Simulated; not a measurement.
C$_{3}$H$_{11}$NSi, SMILES `CCN(C)[SiH3]`. Total charge 0; spin multiplicity 1.

```xyz
16

C     1.8058    0.2498   -0.6098
C     0.9323    0.1550    0.6333
N    -0.4872    0.0298    0.3748
C    -1.1222    1.2126   -0.1551
Si   -1.2383   -1.5080    0.2437
H     1.5481    1.1212   -1.2160
H     1.6936   -0.6403   -1.2342
H     2.8593    0.3400   -0.3328
H     1.2483   -0.7049    1.2327
H     1.0937    1.0437    1.2598
H    -0.8143    1.4579   -1.1810
H    -0.8929    2.0803    0.4763
H    -2.2075    1.0864   -0.1601
H    -0.6032   -2.4096    1.2417
H    -2.6905   -1.3373    0.5177
H    -1.1251   -2.1766   -1.0908
```

List the harmonic frequencies (cm⁻¹, unscaled) at PBE0-D4/def2-TZVP. (Estimate.)

The program gave: 73, 109, 141, 204, 226, 275, 365, 432, 671, 692, 712, 795, 910, 930, 971, 977, 1055, 1091, 1115, 1146, 1238, 1265, 1367, 1383, 1402, 1452, 1474, 1476, 1485, 1499, 1514, 2158, 2214, 2221, 2993, 3002, 3041, 3048, 3068, 3107, 3122, 3127.

Is this a minimum?

Yes, all 42 modes are real.

Give the ideal-gas thermochemistry at 298.15 K and 1 bar (rigid rotor, harmonic oscillator; point group C1, symmetry number 1).

Zero-point energy 356.2 kJ/mol; H(298) − E = 379.5 kJ/mol; entropy 359.4 J/(mol·K), of which translation 164.9, rotation 111.9, vibration 82.6; G(298) − E = 272.3 kJ/mol. Modes under 100 cm⁻¹ are hindered rotations or soft bends, so the harmonic entropy is rough.

Rotational constants (cm⁻¹)?

0.1795, 0.09012, 0.07012.

Wall-clock times of runs on this molecule (16 atoms): PBE0-D4/def2-TZVP relaxation, 43 s; PBE0-D4/def2-TZVP vibrational analysis, 5 min. They ran on 4 threads of Arm Neoverse V1. The hosts were shared with other jobs. The program was a development build.
